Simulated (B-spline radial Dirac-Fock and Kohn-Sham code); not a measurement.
Og 5d3/2: cross section and angular parameters

System: the free oganesson atom in the configuration [Rn] 5f14 6d10 7s2 7p6 (predicted ground configuration); threshold 431.2 eV (orbital energy of the model). The computed values come from a B-spline atomic structure program: Dirac-Hartree-Slater photoionisation with a Latter tail; cross sections with all multipoles, angular parameters from the dipole term and its interference with E2.

The run's input, task.json:

```json
{"items": [{
  "Z": 118,
  "q": 0,
  "cfg": [[1, 0, 2], [2, 0, 2], [2, 1, 6], [3, 0, 2], [3, 1, 6], [3, 2, 10], [4, 0, 2], [4, 1, 6], [4, 2, 10], [4, 3, 14], [5, 0, 2], [5, 1, 6], [5, 2, 10], [5, 3, 14], [6, 0, 2], [6, 1, 6], [6, 2, 10], [7, 0, 2], [7, 1, 6]],
  "A": 295,
  "rrms": 6.1352,
  "do": "xps",
  "hv": [57.5, 59.7, 60, 86.1, 100, 130.0, 144.0, 176.0, 194.0, 216.0, 218.0, 293.0, 400, 482.0, 532.0, 751.0, 1150.0, 1486.9, 2020.0, 2560.0, 2690.0, 2984.4, 5830.0, 6000, 7460.0, 8500.0, 9251.7, 11300.0, 12000, 13500.0]
}]}
```

Run with: `python xray2_run.py task.json out`

```tsv
hν (eV)	σ (kb)	β	γ	δ
482	100	0.048	-1.648	0.391
532	86.8	-0.431	-0.451	0.109
751	87.0	-0.897	-0.217	0.122
1150	78.4	-0.183	0.062	0.139
1486.9	64.0	0.180	0.214	0.080
2020	45.2	0.524	0.221	0.023
2560	32.1	0.734	0.141	0.001
2690	?	?	?	?
2984.4	25.1	0.850	0.076	-0.003
5830	7.05	1.219	-0.019	0.041
6000	6.63	1.231	-0.010	0.044
7460	4.09	1.311	0.097	0.070
8500	3.02	1.352	0.200	0.086
9251.7	2.46	1.375	0.283	0.097
11300	1.50	1.420	0.528	0.122
12000	1.28	1.431	0.615	0.129
13500	0.942	1.449	0.803	0.144
```

Question: Give the values at 2690 eV.

Answer: σ = 29.7 kb, β = 0.773, γ = 0.120, δ = -0.001.
